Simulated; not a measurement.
Input (wB97X/def2-TZVPD):

Input:
```yaml
crystal:
  periodic: [false, false, false]
  atoms:
    - {symbol: Si, position_ang: [-0.00897005, -0.01185831, 1.03191828]}
    - {symbol: Cl, position_ang: [1.13086683, 1.29297351, -0.40030734]}
    - {symbol: Cl, position_ang: [-1.12347973, -1.28320784, -0.44950771]}
basis:
  gaussian:
    orbitals: def2-TZVPD
hamiltonian:
  xc: {name: wB97X}
```

Output:

```
WARN dft: RAYON_NUM_THREADS=1 ignored (pool sized by the plan → 1); use --threads N
Functional definition: wB97X
integrals: 0.08 GiB planned
862 factors; their error is unknown
integrals: 0.12 GiB planned
180 factors; integrals over basis functions are off by at most 1.5e-4 eV
mean field: 0.61 GiB planned
mean field evaluation 1: about -32923.1696 eV, gradient 2.2e1 eV
mean field evaluation 2: about -32923.6748 eV, gradient 2.3e1 eV
mean field evaluation 4: about -32924.8407 eV, gradient 4.8e-1 eV
mean field evaluation 8: about -32924.8804 eV, gradient 7.3e-2 eV
mean field evaluation 16: about -32924.8804 eV, gradient 3.3e-5 eV
mean field -32924.88040236 eV, -1209.9670375013 hartree, gradient 3.3e-5 eV, S^2 0.000000; 0 other end points of the search recorded, 0 dependent functions left out
reference -32924.88035369 eV, -1209.9670357127 hartree; 24, 24 occupied and 111, 111 virtual orbitals, 862 factors
Total energy: -32924.88035369 eV, -1209.9670357127 hartree
```
